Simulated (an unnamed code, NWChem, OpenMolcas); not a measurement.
**A small benchmark: atomisation enthalpy at 298 K**

6 molecules holding an element from Na to Cl; the atomisation enthalpy at 298 K in kJ/mol, computed less measured. Shapes, held fixed at every level: PBE0-D4/def2-TZVP. Flexible molecules stand in one conformer, not always the lowest. Thermal terms are harmonic and unscaled (PBE0-D4/def2-TZVP); the spin-orbit lowering of the free atoms is taken from their spectra. Programs: unnamed code, NWChem 7.3.0, OpenMolcas 26.06. A level may come from different programs for different species; with the same settings they agree closely. Measured values: Active Thermochemical Tables, CRC Handbook of Chemistry and Physics, NIST-JANAF tables.

Levels: A = B3LYP/cc-pVDZ; B = PBE0-D4/def2-TZVPP; C = MP2/cc-pVDZ.

| molecule | from tabulated heats | A | B | C |
| --- | --- | --- | --- | --- |
| SiCl4 (silicon tetrachloride) | 1598 | -181 | +5 | -169 |
| C2H3ClO (acetyl chloride) | 2700 | -64 | +24 | -154 |
| C2H2Cl4 (SMILES ClC(Cl)C(Cl)Cl) | 2504 | -139 | +47 | -171 |
| C2H4Cl2 (1,1-dichloroethane) | 2676 | -85 | +29 | -175 |
| C2H6S (SMILES CSC) | 3056 | -83 | +12 | -236 |
| C3H8S (2-propanethiol) | 4248 | -108 | +19 | -294 |

**Question.** Which level does best on this set, which worst, and which err to one side?

**Answer.** 
```csv
level,kind,mean error,mean absolute error,worst case
B3LYP/cc-pVDZ,global hybrid,-110.0,110.0,SiCl4
PBE0-D4/def2-TZVPP,global hybrid,+22.7,22.7,C2H2Cl4
MP2/cc-pVDZ,perturbation theory,-199.8,199.8,C3H8S
```

On this set PBE0-D4/def2-TZVPP has the smallest mean absolute error and MP2/cc-pVDZ the largest. B3LYP/cc-pVDZ is too low in 6 of 6; PBE0-D4/def2-TZVPP is too high in 6 of 6; MP2/cc-pVDZ is too low in 6 of 6. The heats of C2H2Cl4 (1,1,2,2-tetrachloroethane) come from older tables and can be uncertain by 10 kJ/mol or more. Heats of the atoms come from ATcT where it has them. The levels differ in basis as well as in method. Correlated wave functions converge slowly with the basis. The set is small.

Cost: PBE0-D4/def2-TZVPP single point in the unnamed code (6 runs, 5 to 12 atoms), 1.3 to 5.5 s each on 2 to 4 threads; PBE0-D4/def2-TZVP vibrational analysis in the unnamed code (6 runs, 5 to 12 atoms), 40 s to 2 min each on 2 to 4 threads. The times give a sense of scale. Some hosts were shared, and the unnamed code was a development build.
